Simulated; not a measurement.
All-electron atom: Pu3+ in [Rn] 5f3 6f2 (not the ground configuration).

All-electron calculation, scalar-relativistic Kohn-Sham, exchange-only LDA, spin-polarised, spherical densities, point nucleus; open shells are filled with parallel spins first (spin-orbit coupling, left out, can overturn this in heavy ions). Program: a radial shooting solver on a logarithmic mesh with Libxc functionals.

Energy parts (Ry):
part                    energy
total              -59086.7407
kinetic             70259.1552
electron-nucleus  -150042.1224
Hartree             21625.5544
exchange             -929.3279

Orbitals (lengths in bohr, moments of r in powers of bohr; r(max) is where P^2 peaks):
[
 {"orbital": "1s down", "occ.": "1", "eigenvalue (Ry)": "-8993.556", "r(max)": "0.007802"},
 {"orbital": "1s up", "occ.": "1", "eigenvalue (Ry)": "-8993.556", "r(max)": "0.007802"},
 {"orbital": "2s up", "occ.": "1", "eigenvalue (Ry)": "-1698.138", "r(max)": "0.04669"},
 {"orbital": "2s down", "occ.": "1", "eigenvalue (Ry)": "-1698.137", "r(max)": "0.04669"},
 {"orbital": "2p up", "occ.": "3", "eigenvalue (Ry)": "-1399.757", "r(max)": "0.04017"},
 {"orbital": "2p down", "occ.": "3", "eigenvalue (Ry)": "-1399.756", "r(max)": "0.04017"},
 {"orbital": "3s up", "occ.": "1", "eigenvalue (Ry)": "-434.1596", "r(max)": "0.1324"},
 {"orbital": "3s down", "occ.": "1", "eigenvalue (Ry)": "-434.1315", "r(max)": "0.1324"},
 {"orbital": "3p up", "occ.": "3", "eigenvalue (Ry)": "-351.8409", "r(max)": "0.1358"},
 {"orbital": "3p down", "occ.": "3", "eigenvalue (Ry)": "-351.8118", "r(max)": "0.1358"},
 {"orbital": "3d up", "occ.": "5", "eigenvalue (Ry)": "-283.0095", "r(max)": "0.1110"},
 {"orbital": "3d down", "occ.": "5", "eigenvalue (Ry)": "-282.9861", "r(max)": "0.1110"},
 {"orbital": "4s up", "occ.": "1", "eigenvalue (Ry)": "-114.3771", "r(max)": "0.2943"},
 {"orbital": "4s down", "occ.": "1", "eigenvalue (Ry)": "-114.3560", "r(max)": "0.2944"},
 {"orbital": "4p up", "occ.": "3", "eigenvalue (Ry)": "-87.52431", "r(max)": "0.3159"},
 {"orbital": "4p down", "occ.": "3", "eigenvalue (Ry)": "-87.50468", "r(max)": "0.3159"},
 {"orbital": "4d up", "occ.": "5", "eigenvalue (Ry)": "-61.41589", "r(max)": "0.3187"},
 {"orbital": "4d down", "occ.": "5", "eigenvalue (Ry)": "-61.39420", "r(max)": "0.3187"},
 {"orbital": "4f up", "occ.": "7", "eigenvalue (Ry)": "-34.02869", "r(max)": "0.2752"},
 {"orbital": "4f down", "occ.": "7", "eigenvalue (Ry)": "-33.99815", "r(max)": "0.2752"},
 {"orbital": "5s up", "occ.": "1", "eigenvalue (Ry)": "-28.20747", "r(max)": "0.6077"},
 {"orbital": "5s down", "occ.": "1", "eigenvalue (Ry)": "-28.10490", "r(max)": "0.6071"},
 {"orbital": "5p up", "occ.": "3", "eigenvalue (Ry)": "-19.77721", "r(max)": "0.6766"},
 {"orbital": "5p down", "occ.": "3", "eigenvalue (Ry)": "-19.64717", "r(max)": "0.6757"},
 {"orbital": "5d up", "occ.": "5", "eigenvalue (Ry)": "-11.13629", "r(max)": "0.7612"},
 {"orbital": "5d down", "occ.": "5", "eigenvalue (Ry)": "-10.98133", "r(max)": "0.7596"},
 {"orbital": "6s up", "occ.": "1", "eigenvalue (Ry)": "-6.59820", "r(max)": "1.265"},
 {"orbital": "6s down", "occ.": "1", "eigenvalue (Ry)": "-6.44555", "r(max)": "1.268"},
 {"orbital": "6p up", "occ.": "3", "eigenvalue (Ry)": "-4.39182", "r(max)": "1.490"},
 {"orbital": "6p down", "occ.": "3", "eigenvalue (Ry)": "-4.26177", "r(max)": "1.495"},
 {"orbital": "5f up", "occ.": "3", "eigenvalue (Ry)": "-3.22334", "r(max)": "0.9571"},
 {"orbital": "5f down", "occ.": "0", "eigenvalue (Ry)": "-3.06009", "r(max)": "0.9554"},
 {"orbital": "6f up", "occ.": "2", "eigenvalue (Ry)": "-0.94998", "r(max)": "3.650"},
 {"orbital": "6f down", "occ.": "0", "eigenvalue (Ry)": "-0.73379", "r(max)": "3.513"}
]

The highest occupied level is 6f up at -12.925 eV. The configuration is held as typed, so some empty levels lie below it. The density falls to 0.001 e/bohr^3 at r = 5.21 bohr.

Cost: the run behind this took 0.36 s on one thread (processor not recorded).
